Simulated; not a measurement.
Valence configurations of the rutherfordium ion Rf3+ (all share [Rn]). All-electron calculation, scalar-relativistic Kohn-Sham, PBE, spin-polarised, spherical densities, point nucleus; open shells are filled with parallel spins first (spin-orbit coupling, left out, can overturn this in heavy ions). Program: a radial shooting solver on a logarithmic mesh with Libxc functionals. Energies are relative to 5f14 7s1; eigenvalues in eV for spin up.

valence           E (eV)  moment (Bohr magnetons)    e(5f)    e(6d)    e(7p)    e(7s)
5f14 7s1           0.000                        1  -45.928        -        -  -28.499
5f14 6d1           1.445                        1  -43.966  -25.892        -        -
5f13 7s2          20.841                        1  -54.078        -        -  -30.154
5f14 6d0.5 7s0.5   0.696                        1  -44.941  -26.516        -  -27.964
5f14 7p1           8.840                        1  -47.736        -  -20.681        -
5f13 6d1 7s1      20.311                        3  -51.972  -29.291        -  -29.837
5f13.5 7s1.5       9.786                        1  -49.966        -        -  -29.340
5f12 6d2 7s1      43.783                        5  -58.045  -31.290        -  -30.988
5f13 7p2          39.238                        3  -57.595        -  -23.092        -
5f13.5 6d0.5 7s1   9.768                        2  -48.947  -28.240        -  -29.195

NIST lists [Rn] 5f14 7s1 as the ground configuration; this level of theory agrees among the configurations tried. The energies are those of spherical high-spin densities, not of single terms.

Time and hardware: 10 timed runs behind this took 0.38 to 0.4 s of wall time each (median 0.39 s), on one thread (processor not recorded).
